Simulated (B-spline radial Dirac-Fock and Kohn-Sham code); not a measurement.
**Fr⁷⁺: eigenvalues, ΔSCF and the reference**

System: the Fr⁷⁺ ion, [Xe] 4f14 5d10 6s2.

The density-functional columns are spherical, spin-unpolarised Dirac-Kohn-Sham results without Breit or QED terms: −ε is minus the orbital energy of the initial state and ΔSCF the difference of two total energies. The reference in the last column comes from relaxed Dirac-Fock hole states (ΔSCF) with Breit and QED corrections and a finite nucleus. All numbers are from a radial atomic solver, in eV; a selection of levels is shown. For the 1s level of heavy atoms much of the gap between ΔSCF and the reference is the Breit and QED part, -605.4 eV here; for other levels the error of the functional can be larger.

```csv
level,PBE −ε,PBE ΔSCF,LDA −ε,LDA ΔSCF,Dirac-Fock
K (1s),101185.9,101895.9,101109.8,101817.2,101219.7
L1 (2s),18562.6,18699.4,18550.7,18687.9,18734.7
L2 (2p1/2),17881.3,18059.0,17875.6,18053.4,17995.0
L3 (2p3/2),14972.4,15115.5,14969.7,15113.0,15119.6
M1 (3s),4641.2,4684.9,4638.1,4682.0,4748.4
M2 (3p1/2),4329.3,4376.5,4328.1,4375.4,4415.9
M3 (3p3/2),3669.2,3710.8,3668.9,3710.6,3757.3
M4 (3d3/2),3160.8,3210.4,3161.1,3210.8,3225.7
M5 (3d5/2),3023.2,3070.9,3023.6,3071.3,3090.5
N1 (4s),1185.8,1207.6,1184.4,1206.2,1249.9
N2 (4p1/2),1047.3,1069.1,1046.7,1068.5,1102.4
N3 (4p3/2),880.3,900.6,879.6,900.0,934.3
N4 (4d3/2),655.6,675.9,655.6,676.0,696.5
N5 (4d5/2),624.5,644.4,624.5,644.5,665.2
N6 (4f5/2),330.8,351.0,331.4,351.5,351.8
N7 (4f7/2),323.2,343.2,323.7,343.7,344.4
O1 (5s),303.0,315.7,303.4,316.1,328.4
O2 (5p1/2),252.0,264.2,252.4,264.7,271.9
O3 (5p3/2),215.9,227.4,216.1,227.5,236.0
O4 (5d3/2),141.5,151.9,141.8,152.2,151.2
O5 (5d5/2),136.4,146.6,136.6,146.7,146.1
P1 (6s),102.4,109.3,103.0,110.0,105.7
```

**Question.** Order the estimates of the K (1s) level by their distance from the Dirac-Fock value, nearest first.
A. PBE −ε
B. LDA ΔSCF
C. LDA −ε
D. PBE ΔSCF

**Answer.** A (33.8 eV), C (109.9 eV), B (597.4 eV), D (676.2 eV).

An eigenvalue near the reference for a deep level is a cancellation of errors: it lacks relaxation, carries self-interaction and omits Breit and QED terms.

For the outermost level NIST gives 106 ± 2.1 eV (theoretical); the differences from it are PBE −ε -3.61, PBE ΔSCF +3.33, LDA −ε -2.98, LDA ΔSCF +3.97, Dirac-Fock -0.27 eV.

Values without a named source are computed, but for edge energies of neutral atoms, which are taken from tables.

One of the runs behind this took 12 s of wall time on one thread of Arm Neoverse V1. The host was shared with other jobs.
